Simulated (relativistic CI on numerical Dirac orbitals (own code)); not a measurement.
# Ac³⁴⁺: q coefficients and field-shift factors

Method of calculation: Dirac-Coulomb-Breit CI, orbitals from a KLI potential per configuration, derivatives by finite differences, unscaled Slater integrals, QED left out (own radial code, finite nucleus).

Configurations in the expansion (outside the closed core [Ar] 3d10 4p6 4d10): 4s2 4f9, 4s 4f10, 4f11, 4f10 5s. Levels of other configurations are missing.

With x = (α/α₀)² − 1 an excitation energy changes as ω = ω₀ + qx; K = 2q/ω₀ is the relative enhancement. Terms are leading LS components, so labels can repeat. The field-shift factor is F = δν/δ⟨r²⟩ for the transition from the lowest level.

Lowest level 4s2 4f9 6H°_15/2.

```tsv
Level	ω₀ (cm⁻¹)	q (cm⁻¹)	F (GHz/fm²)
4s2 4f9 4F°_9/2	30986.1	-2909	0.324
4s2 4f9 4G°_11/2	36708.6	6619	1.15
4s2 4f9 4D°_3/2	56153.8	-4855	0.637
4s2 4f9 6H°_13/2	61239.5	72990	6.55
4s2 4f9 6F°_11/2	80408.7	76010	7.13
4s2 4f9 6H°_15/2	81176.4	51380	5.37
4s2 4f9 6F°_7/2	83447.3	39660	4.45
4s2 4f9 2D°_5/2	83705.1	16810	2.77
4s2 4f9 6H°_9/2	87565.3	77000	7.31
4s2 4f9 4G°_7/2	89106.0	67490	6.63
4s2 4f9 4K°_17/2	104170.6	57130	6.3
4s2 4f9 4D°_1/2	104251.5	71850	7.23
4s2 4f9 6F°_5/2	105521.6	77720	7.69
```

At this charge energies of transitions that change n are usually good to better than 1 %, and those within a shell (Δn = 0) to a few per cent. Terms inside the open d or f shell come out 10 to 20 % too wide with unscaled integrals.

Question: Which transition from the lowest level has the largest |K|?

Answer: 4s2 4f9 6H°_13/2 at 61239.5 cm⁻¹, K = 2.38.
